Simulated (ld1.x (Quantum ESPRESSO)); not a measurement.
## Cm (Z = 96): TM pseudisation with revPBE, scalar-relativistic reference atom.

ld1.x (Quantum ESPRESSO) 7.5 was run on this input:

```
&input
   title='Cm', zed=96., rel=1, dft='REVPBE', iswitch=3,
   config='[Rn] 5f7 6d1 7s1.5 7p0.5',
   nld=4, rlderiv=3.75, eminld=-6.0, emaxld=5.0, deld=0.02
 /
 &inputp
   pseudotype=2, tm=.true., lloc=2,
   nlcc=.true., rcore=1.25,
   file_pseudopw='Cm.UPF', file_wfcaegen='ae.wfc', file_wfcncgen='nc.wfc', file_beta='beta', file_chi='chi'
 /
4
6S  1  0   2.00   0.00  1.25  1.25  0.0
6P  2  1   6.00   0.00  2.00  2.00  0.0
5F  4  3   7.00   0.00  1.30  1.30  0.0
6D  3  2   1.00   0.00  3.45  3.45  0.0
 &test
   configts(1)='5f7 6s2 6p6 6d1 7s1.5 7p0.5'
 /
```

Command:

```bash
ld1.x < Cm.in > Cm.out
```

The program printed (shortened: banner, matrices, multipoles, cross overlaps and the repeated all-electron block are left out):

```
[... start of the log left out ...]
     Computing logarithmic derivative in   3.73191
     Computing the partial wave expansion
     R is outside the sphere for l=    0 j= 0.00
     R is outside the sphere for l=    1 j= 0.00
       no projector for channel:   2
     R is outside the sphere for l=    3 j= 0.00

     ---------------------- Testing the pseudopotential ----------------------

     Cm
     scalar relativistic calculation

     atomic number is 96.00   valence charge is 18.00
     dft =REVPBE   lsd =0 sic =0 latt =0  beta=0.20 tr2=1.0E-14
     mesh =1295 r(mesh) = 100.54967 xmin = -7.00 dx = 0.01250

     n l     nl             e AE (Ry)        e PS (Ry)    De AE-PS (Ry)
     4 3     5F   1( 7.00)       -0.55795       -0.05022       -0.50774  !
     1 0     6S   1( 2.00)       -4.17847       -2.57965       -1.59881  !
     2 1     6P   1( 6.00)       -1.96586       -0.65220       -1.31367  !
     3 2     6D   1( 1.00)       -0.18890       -0.00000       -0.18890  !
     2 0     7S   1( 1.50)       -0.36520       -0.09401       -0.27120  !
     3 1     7P   1( 0.50)       -0.10623       -0.01524       -0.09099  !

     eps = 2.7E-02  iter =201

     Etot =  -62452.376210 Ry,  -31226.188105 Ha, -849707.865519 eV
     Etotps =   -19.628881 Ry,      -9.814440 Ha,    -267.064528 eV

     Ekin =       4.813695 Ry,       2.406847 Ha,      65.493653 eV
     Encl =     -14.217997 Ry,      -7.108998 Ha,    -193.445698 eV
     Ehrt =       0.302151 Ry,       0.151075 Ha,       4.110973 eV
     Ecxc =     -10.526730 Ry,      -5.263365 Ha,    -143.223456 eV
     (Ecc =      -9.812225 Ry,      -4.906112 Ha,    -133.502122 eV)

     ---------------------- End of pseudopotential test ----------------------
```

The run took about 3.9 s on one core of a shared server CPU.
